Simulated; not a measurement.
Species: Th XXXVI. Configuration: [Kr] 4d10 4f9. Method: scalar-relativistic Kohn-Sham, BLYP, spin-polarised, spherical densities, finite nucleus; open shells are filled with parallel spins first (spin-orbit coupling, left out, can overturn this in heavy ions); Fermi nuclear charge, rms radius 5.7848 fm; computed with a radial shooting solver on a logarithmic mesh with Libxc functionals.

Unscreened Slater integrals over Kohn-Sham orbitals (eV). They are taken over the spin-up orbitals.

| integral | value |
|---|---|
| F0(4f,4f) | 73.901 |
| F2(4f,4f) | 39.021 |
| F4(4f,4f) | 25.430 |
| F6(4f,4f) | 18.594 |
| F0(4f,4d) | 71.185 |
| F2(4f,4d) | 35.584 |
| F4(4f,4d) | 23.131 |
| G1(4f,4d) | 37.639 |
| G3(4f,4d) | 25.587 |
| G5(4f,4d) | 18.685 |
| F0(4f,4p) | 71.842 |
| F2(4f,4p) | 36.429 |
| G2(4f,4p) | 29.750 |
| G4(4f,4p) | 21.587 |
| F0(4d,4d) | 69.827 |
| F2(4d,4d) | 35.659 |
| F4(4d,4d) | 24.188 |
| F0(4d,4p) | 70.357 |
| F2(4d,4p) | 36.152 |
| G1(4d,4p) | 45.323 |
| G3(4d,4p) | 28.859 |
| F0(4p,4p) | 71.061 |
| F2(4p,4p) | 37.089 |

Derived for the open shells (J is the average intra-shell exchange parameter used in DFT+U). 4f: F4/F2 = 0.652, F6/F2 = 0.477, J = (286 F2 + 195 F4 + 250 F6)/6435 = 3.227 eV.

Timing: the calculation behind this took 0.22 s (wall time) on one thread (processor not recorded).
